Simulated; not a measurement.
Reactions of `N=C(N)O`.

Calculated with an electronic-structure code (gas phase, PBE0-D4/def2-TZVP geometries, no zero-point term in ΔE). CCSD(T)/CBS is the MP2 limit (def2-TZVPP, def2-QZVPP) plus CCSD(T) − MP2 in def2-TZVPP, frozen cores. This one scheme is used for every species, atoms too. DFT in def2-TZVPP. No spin–orbit coupling; open shells (•) take unrestricted orbitals. Spin–orbit coupling would lower the free atoms: a little for C, O. Elements past krypton have def2 core potentials. For Te outer-core shells are correlated without core-valence functions, so the limit isn't a true one: a few kJ/mol of doubt a bond, and 10 to 20 or more in all where bonds break to atoms. Each species was taken in one conformer, which may not be the lowest.

```
                              reaction  CCSD(T)/CBS(def2) (eV)
`N=C(N)O` + H₂Te → `N=C(N)[TeH]` + H₂O                   -0.04
     `N=C(N)O` + H₂S → `N=C(N)S` + H₂O                    0.04
     `N=C(N)O` → C• + 4 H• + 2 N• + O•                   31.87
                 `N=C(N)O` → `NC(N)=O`                       ?
     `N=C(N)O` + H₂S → `N=C(O)S` + NH₃                       ?
    `N=C(N)O` + HCl → `N=C(O)Cl` + NH₃                    0.32
```

Task: Fill in the missing values. (Best estimate.)

Result: the program gave: `N=C(N)O` → `NC(N)=O`: -0.72 eV; `N=C(N)O` + H₂S → `N=C(O)S` + NH₃: +0.15 eV.

Largest T1 diagnostic: 0.014, for `N=C(O)S`.

Wall-clock times of runs on species here (2 to 8 atoms): PBE0-D4/def2-TZVPP single point (11 runs), 0.2 to 2.7 s each; PBE0-D4/def2-TZVP vibrational analysis (11 runs), 0.8 s to 1.8 min each. They ran on 2 to 4 threads of various AMD EPYC, Arm Neoverse and Intel Xeon processors (where recorded). Some hosts were shared, so the times are rough. The program was a development build.
